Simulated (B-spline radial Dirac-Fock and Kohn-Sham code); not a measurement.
Total and shell-resolved photoionisation of Bh⁵⁺

System: Bh⁵⁺ in the configuration [Rn] 5f14 6d2 (predicted ground configuration).

Model: independent-particle photoionisation in a Dirac-Hartree-Slater potential with a Latter tail, all multipoles, thresholds from Dirac-Fock ΔSCF. Program: a B-spline atomic structure program.

Computed thresholds (eV): K 168902.0, L1 33843.8, L2 32798.6, L3 24516.0, M1 9073.6, M2 8589.6, M3 6594.1, M4 5859.0, M5 5502.2, N1 2603.0, N2 2373.0, N3 1811.0, N4 1455.2, N5 1360.1, N6 891.0, N7 864.3, O1 696.9, O2 596.5, O3 444.7, O4 297.0, O5 274.6, O6 102.5, O7 98.48, P1 165.9, P2 129.9, P3 99.56, P4 60.67, P5 58.52.

```csv
photon energy (eV),total (b),K (%),L (%),M (%),N (%),O (%),P (%)
100,1.184e+07,–,–,–,–,97.7,2.3
114,2.716e+07,–,–,–,–,97.9,2.1
150,1.973e+07,–,–,–,–,96.4,3.6
318,725600,–,–,–,–,78.0,22.0
613,1.097e+06,–,–,–,–,94.6,5.4
791,929700,–,–,–,–,95.4,4.6
1180,2.982e+06,–,–,–,81.0,18.1,0.8
2560,801200,–,–,–,82.3,16.7,1.0
12000,76080,–,–,72.9,21.1,5.3,0.6
22162.9,16130,–,–,72.8,20.9,5.5,0.8
22900,14830,–,–,72.8,20.9,5.5,0.8
40000,13120,–,73.0,19.6,5.6,1.5,0.3
80000,2238,–,74.0,18.9,5.4,1.5,0.3
99100,1294,–,74.3,18.6,5.3,1.5,0.3
```
